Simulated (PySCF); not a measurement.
Below is a simulated gas-phase Si 1s photoelectron spectrum of `CCC[SiH2]O[SiH2][SiH3]`.

Every computed line was given a Gaussian of 1.0 eV full width at half maximum and an area set by the number of equivalent atoms; the highest printed point is 100. Method: delta-SCF UKS SCAN, pcX-2 on the ionised atom, pcseg-1 elsewhere, spin-free X2C (PySCF).

binding energy (eV), intensity and a bar:
```
   1844.7          0 
   1844.8          0 
   1844.9          1 
   1845.0          1 
   1845.1          2 #
   1845.2          4 #
   1845.3          6 ##
   1845.4         10 ###
   1845.5         15 ####
   1845.6         20 ######
   1845.7         27 ########
   1845.8         35 ##########
   1845.9         42 #############
   1846.0         50 ###############
   1846.1         56 #################
   1846.2         62 ###################
   1846.3         68 ####################
   1846.4         74 ######################
   1846.5         80 ########################
   1846.6         87 ##########################
   1846.7         93 ############################
   1846.8         98 #############################
   1846.9        100 ##############################
   1847.0         99 ##############################
   1847.1         93 ############################
   1847.2         84 #########################
   1847.3         72 ######################
   1847.4         58 ##################
   1847.5         45 ##############
   1847.6         33 ##########
   1847.7         23 #######
   1847.8         15 ####
   1847.9          9 ###
   1848.0          5 ##
   1848.1          3 #
   1848.2          2 
   1848.3          1 
   1848.4          0 
   1848.5          0
```

Task: How many maxima does the curve show, and how many computed lines lie under it?

Result: The curve has 1 maximum (at 1846.9 eV). Under it lie 3 lines from 3 inequivalent silicon sites. At this width some lines have no maximum of their own.

Task: Decompose the envelope and assign each component. Numbering: `[CH3:1][CH2:2][CH2:3][SiH2:4][O:5][SiH2:6][SiH3:7]`.

Result: 
```csv
position (eV),relative area,line,atoms,environment
1846.15,1,Si 1s,Si7,SiH3 silicon
1846.98,1,Si 1s,Si4,oxygen-bound silicon
1847.00,1,Si 1s,Si6,oxygen-bound silicon
```

The listed Si 1s values span 0.85 eV, from Si7 (bonded to 3 H and Si) to Si6 (bonded to O, 2 H and Si). Summing the Pauling electronegativity differences to the bonded atoms, each weighted by its formal bond order, gives +0.90 for the lowest site and +2.14 for the highest; the largest sum, +2.79, belongs to Si4, 0.02 eV below the top. The values 1846.98 and 1847.00 eV lie too close for their order to be trusted.

The curve has no shake-up lines and no vibrational structure. Isolated species at its PBE0-D3(BJ)/def2-SVP geometry (one conformer only).

Conformer computed: `[CH3:1][CH2:2][CH2:3][SiH2:4][O:5][SiH2:6][SiH3:7]`: C1–C2–C3–Si4 62°, C2–C3–Si4–O5 168°, C3–Si4–O5–Si6 0°, Si4–O5–Si6–Si7 -51°.

The PySCF run behind this (21 atoms in its input) took 2.5 min of wall time on one thread of Arm Neoverse V1, with a peak memory of 0.82 GiB. The host was shared, so the time is rough.
